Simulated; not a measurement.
Species: 3,4-difluoro-2H-oxete, C3H2F2O, net charge 0, singlet state. SMILES: O1C(F)=C(C1)F
Structure (B3LYP-D3(BJ)/def2-TZVP minimum search):
```xyz
8

F      0.3162     1.9561     0.2651
C     -0.1072     0.7109     0.0928
C      0.4181    -0.4980    -0.0596
F      1.5755    -1.0970    -0.1210
O     -0.7465    -1.2218    -0.1743
C     -1.4652     0.0739    -0.0133
H     -2.0781     0.0420     0.8852
H     -2.0498     0.2804    -0.9075
```

Computed values are from the program. Correlated levels leave the core frozen unless marked. Open shells are spin-unrestricted. No spin-orbit coupling. Non-relativistic. CBS marks a two-point X^-3 extrapolation of the correlation energy; Hartree-Fock from the larger set. [CCSD(T)-MP2]/basis is that difference in the basis named.

```yaml
atomisation energy De: 809.2 kcal/mol at RI-MP2/CBS(aug-cc-pVTZ,aug-cc-pVQZ)+[CCSD(T)-MP2]/aug-cc-pVTZ
total_energy: -390.0043 Eh at RI-MP2/CBS(aug-cc-pVTZ,aug-cc-pVQZ)+[CCSD(T)-MP2]/aug-cc-pVTZ
dipole_moment: 1.74 D at CCSD(T)/aug-cc-pVDZ
T1 diagnostic: 0.014 at CCSD/aug-cc-pVTZ
```
